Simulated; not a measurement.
Born–Oppenheimer molecular dynamics of H12O4Si5 (21 atoms, charge 0, multiplicity 1). It starts from a relaxed structure.

These are results of RKS PBE0-D4/6-31G, not measurements.

```yaml
ensemble: NVT, Nosé–Hoover chain
time_step: 0.5 fs
steps_asked: 150
set_temperature: 300 K
thermostat: time constant 300 fs, chain length 1
seed: 630083
```

First frame:

```xyz
21
Properties=species:S:1:pos:R:3
Si -0.674 -0.647 0.258
O -0.596 -0.495 1.908
Si -0.720 0.237 3.430
H -2.103 0.030 3.982
H 0.287 -0.397 4.346
H -0.446 1.713 3.328
O 0.850 -0.835 -0.356
Si 2.482 -0.929 -0.767
H 2.707 -2.137 -1.634
H 2.887 0.309 -1.520
H 3.318 -1.049 0.478
O -1.377 0.717 -0.375
Si -2.244 1.650 -1.493
H -3.720 1.456 -1.287
H -1.891 3.093 -1.278
H -1.887 1.251 -2.900
O -1.595 -1.968 -0.141
Si -2.207 -3.545 -0.134
H -2.179 -4.114 1.259
H -3.624 -3.511 -0.630
H -1.380 -4.415 -1.041
```

Task: What does the run give?

Result: The run went to its last step.

```yaml
steps_done: 150
time_covered: 75 fs
mean_temperature_over_the_second_half: 192 K
spread_of_the_potential_energy_over_the_second_half: 3.7 meV per atom
mean_potential_energy_of_the_second_half_above_the_start: 13.0 meV per atom
```

The conserved energy stayed within 0.11 meV per atom of its start (net change 0.062 meV per atom), so the integration is sound. The mean temperature of the second half is 36 % below the set value. A run of 0.075 ps of so small a system gives no equilibrium averages. Limits of this set-up: no polarisation functions.

Task: What happens to the structure?

Result: The same pairs are bonded in the first frame and the last. Pairs count as bonded within 1.25 times the sum of covalent radii (0.12 Å more for H–H). This is one draw of velocities; another would differ in detail.

Task: How do temperature and energy run in time?

Result: 
```csv
time (fs),T (K),potential energy less start (eV),conserved less start (meV/atom)
0.0,300,0.000,0.00
2.5,224,0.189,0.07
5.0,164,0.335,0.09
7.5,188,0.275,0.04
10.0,160,0.346,0.07
12.5,169,0.324,0.10
15.0,253,0.115,0.00
17.5,202,0.243,0.06
20.0,148,0.375,0.10
22.5,190,0.271,0.04
25.0,177,0.303,0.05
27.5,148,0.377,0.10
30.0,212,0.219,0.02
32.5,179,0.300,0.06
35.0,130,0.422,0.10
37.5,185,0.287,0.05
40.0,198,0.253,0.03
42.5,152,0.368,0.10
45.0,195,0.261,0.04
47.5,188,0.280,0.05
50.0,147,0.382,0.10
52.5,210,0.226,0.05
55.0,246,0.140,0.03
57.5,188,0.283,0.09
60.0,189,0.280,0.05
62.5,177,0.311,0.05
65.0,130,0.427,0.10
67.5,189,0.281,0.06
70.0,251,0.130,0.03
72.5,219,0.210,0.07
75.0,209,0.235,0.06
```

The run took 13 min on 4 threads of Arm Neoverse V1, with other jobs on the host, peak memory 0.44 GiB.
